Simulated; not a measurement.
Reactions of CH7Al2N, SMILES `[CH3][AlH][NH][AlH2]`.

Isolated molecules relaxed with PBE0-D4/def2-TZVP; ΔE leaves out vibrations. CCSD(T)/CBS adds triple-zeta CCSD(T) − MP2 to the extrapolated MP2 energy (def2 sets, frozen cores). This one scheme is used for every species. Elements past krypton have def2 core potentials. For I outer-core shells are correlated without core-valence functions, which leaves a few kJ/mol of doubt a bond. One conformer a species, not always the lowest.

(1) Order these by ΔE at CCSD(T)/CBS, lowest first. (An estimate is asked.)
A. `[CH3][AlH][NH][AlH2]` + `BO` → `B[O][AlH][CH3]` + `[NH2][AlH2]`
B. `[CH3][AlH][NH][AlH2]` + `CS[SiH3]` → `[CH3][AlH][S][SiH3]` + `C[NH][AlH2]`
C. `[CH3][AlH][NH][AlH2]` + `CO[SiH2][SiH3]` → `[CH3][AlH][O][SiH2][SiH3]` + `C[NH][AlH2]`
D. `[CH3][AlH][NH][AlH2]` + HI → `[CH3][AlH][I]` + `[NH2][AlH2]`
E. `[CH3][AlH][NH][AlH2]` + `F[SiH2]I` → `[CH3][AlH][I]` + `F[SiH2][NH][AlH2]`
F. `[CH3][AlH][NH][AlH2]` + `FCS` → `CSCF` + `[AlH2][NH][AlH2]`
G. `[CH3][AlH][NH][AlH2]` + `[SiH3]S` → `[CH3][AlH][S][SiH3]` + `[NH2][AlH2]`
H. `[CH3][AlH][NH][AlH2]` + `CBN` → `CB[NH][AlH][CH3]` + `[NH2][AlH2]`

Largest T1 diagnostic: 0.014, for `BO`.

Results:

(1) C (-18.6 kcal/mol), D (-15.6 kcal/mol), E (-13.6 kcal/mol), A (-10.2 kcal/mol), G (-7.4 kcal/mol), B (+0.1 kcal/mol), H (+4.6 kcal/mol), F (+11.0 kcal/mol).

Wall-clock times of runs on species here (2 to 14 atoms): PBE0-D4/def2-TZVP relaxation (19 runs), 2 s to 2.1 min each; PBE0-D4/def2-TZVP vibrational analysis (17 runs), 3.6 s to 3.6 min each. They ran on 2 to 4 threads of various Arm Neoverse and Intel Xeon processors (where recorded). Some hosts were shared, so the times are rough. The program was a development build.
